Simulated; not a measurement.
Someone proposes this structure and relaxes it. Ge2H8Si2, drawn as [SiH][GeH2][GeH2][SiH3].

```xyz
12

Ge    -0.3510    -0.8451    -0.7354
Ge     1.6451    -0.5592     0.5511
Si     2.1675     1.6923     0.6378
Si    -2.0246     0.4604     0.1816
H     -0.0903    -0.3960    -2.1957
H     -0.7774    -2.3350    -0.7118
H      1.4121    -1.0910     1.9882
H      2.8068    -1.3397    -0.1149
H      2.3374     2.2034    -0.7303
H     -2.2680     0.0356     1.5680
H     -3.2558     0.3055    -0.6072
H     -1.6018     1.8687     0.1685
```
Charge 0, spin multiplicity 1.

Level of theory: B3LYP (VWN5)/def2-TZVP, restricted as run.

After 66 energy evaluations the energy has fallen by 15.6 kcal/mol and it rearranges. Against the intended bonding: Newly counted as bonds: Si3–H5 (4.18 → 1.71 Å). The end point (C1): minimum.

Final geometry:
```xyz
12

Ge    -0.1153    -0.5890    -0.3462
Ge     1.9000    -0.2601     0.9579
Si     1.8734     1.4448    -0.8056
Si    -2.3174     0.1585     0.2365
H      0.2891     0.9122    -1.1685
H     -0.0731    -1.5624    -1.5402
H      1.5395     0.0816     2.4144
H      2.7757    -1.5228     0.9077
H      2.4252     0.4120    -1.7728
H     -3.0187    -0.9407     0.9411
H     -3.0923     0.5431    -0.9665
H     -2.1861     1.3227     1.1422
```

Another start of this set ends 16.2 kcal/mol lower at this level ([SiH3][Ge]([SiH3])=[GeH2]; Cs). On the way the run lingered on a plateau 6.81 kcal/mol above its end. Bonds are judged by distance (1.2 times the sum of covalent radii, 1.32 for bridging hydrogen, 1.5 where pieces are held stiffly; atoms across a flat four-ring of two O, N, S or halogen bridges, and doubly bridged s-block atoms, are not joined).
